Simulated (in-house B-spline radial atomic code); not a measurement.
The outermost shell (largest non-relativistic mean radius) with and without relativity; Dirac values are averaged over j. Computed with a radial B-spline atomic code at the basis-set limit: non-relativistic Hartree-Fock and Dirac-Hartree-Fock, averages of the configuration (point nuclei without relativity, finite nuclei with it).

For ions that NIST doesn't list, the configuration is carried over from the isoelectronic series.

```json
{"ion": "Co6+", "configuration": "[Ar] 3d3", "outermost shell": "3d", "radius non-relativistic (bohr)": "0.78357", "radius Dirac (bohr)": "0.78557", "radius change (%)": "0.25536", "level non-relativistic (eV)": "-128.674", "level Dirac (eV)": "-128.13", "spin-orbit splitting (eV)": "0.27808"}
{"ion": "Rh6+", "configuration": "[Kr] 4d3", "outermost shell": "4d", "radius non-relativistic (bohr)": "1.2071", "radius Dirac (bohr)": "1.214", "radius change (%)": "0.56914", "level non-relativistic (eV)": "-97.359", "level Dirac (eV)": "-96.459", "spin-orbit splitting (eV)": "0.60024"}
{"ion": "Ir6+", "configuration": "[Xe] 4f14 5d3", "outermost shell": "5d", "radius non-relativistic (bohr)": "1.3709", "radius Dirac (bohr)": "1.3835", "radius change (%)": "0.91809", "level non-relativistic (eV)": "-89.387", "level Dirac (eV)": "-87.616", "spin-orbit splitting (eV)": "1.7292"}
{"ion": "Mt6+", "configuration": "[Rn] 5f14 6d3", "outermost shell": "6d", "radius non-relativistic (bohr)": "1.5756", "radius Dirac (bohr)": "1.6023", "radius change (%)": "1.6938", "level non-relativistic (eV)": "-81.207", "level Dirac (eV)": "-78.209", "spin-orbit splitting (eV)": "2.9982"}
```

Time and hardware: 8 timed runs behind this needed 0.04 to 1.9 s of wall time each (median 0.61 s), on one thread (processor not recorded).
